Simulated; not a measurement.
Reactions of CH4ClInS (`[CH3][In]([SH])[Cl]`).

Program: an electronic-structure code. Geometries: PBE0-D4/def2-TZVP. ΔE: electronic, gas phase. CBS: MP2 limit from def2 TZ/QZ plus the TZ coupled-cluster correction, frozen cores. This one scheme is used for every species. Functionals use def2-TZVPP. def2 core potentials past Kr. For In outer-core shells are correlated without core-valence functions, which leaves a few kJ/mol of doubt a bond. Each species was taken in one conformer, which may not be the lowest.

| reaction | HF/CBS(def2) (kJ/mol) | r2SCAN-D4 (kJ/mol) | CCSD/CBS(def2) (kJ/mol) | CCSD(T)/CBS(def2) (kJ/mol) |
| --- | --- | --- | --- | --- |
| `[CH3][In]([SH])[Cl]` + CH₃NH₂ → `C[NH][In]([CH3])[Cl]` + H₂S | 93 | 88 | 81 | 80 |
| `[CH3][In]([SH])[Cl]` + `CCO` → `CC[O][In]([CH3])[Cl]` + H₂S | 71 | 61 | 59 | 56 |
| `[CH3][In]([SH])[Cl]` + H₂S → `[CH3][In]([SH])[SH]` + HCl | 47 | 34 | 34 | 32 |
| `[CH3][In]([SH])[Cl]` + H–F → `[CH3][In]([F])[Cl]` + H₂S | 18 | 27 | 32 | 34 |
| `[CH3][In]([SH])[Cl]` + CH₃OH → `C[O][In]([CH3])[SH]` + HCl | 121 | 101 | 100 | 97 |
| `[CH3][In]([SH])[Cl]` + H₂ → `[CH3][InH][SH]` + HCl | 107 | 114 | 110 | 113 |
| `[CH3][In]([SH])[Cl]` + `O[SiH3]` → `[SiH3][O][In]([SH])[Cl]` + CH₄ | -64 | -52 | -54 | -54 |
| `[CH3][In]([SH])[Cl]` + `CNC` → `C[N](C)[In]([SH])[Cl]` + CH₄ | -10 | -18 | -21 | -25 |
| `[CH3][In]([SH])[Cl]` + CH₃OH → `C[O][In]([CH3])[Cl]` + H₂S | 71 | 64 | 63 | 61 |
| `[CH3][In]([SH])[Cl]` + H₂O → `[OH][In]([SH])[Cl]` + CH₄ | -45 | -41 | -34 | -35 |

Largest T1 diagnostic: 0.015, for `[OH][In]([SH])[Cl]`.

Wall times of runs on species here (2 to 14 atoms): PBE0-D4/def2-TZVPP single point (22 runs), 0.05 to 7.5 s each on 2 to 4 threads, plus one NVIDIA H100 GPU for 4 of the runs; PBE0-D4/def2-TZVP vibrational analysis (16 runs), 0.15 s to 2.8 min each on 2 to 4 threads, plus one NVIDIA H100 GPU for one of the runs. They ran on various AMD EPYC, Arm Neoverse and Intel Xeon processors (where recorded). Some hosts and some GPUs were shared with other jobs. The program was a development build.
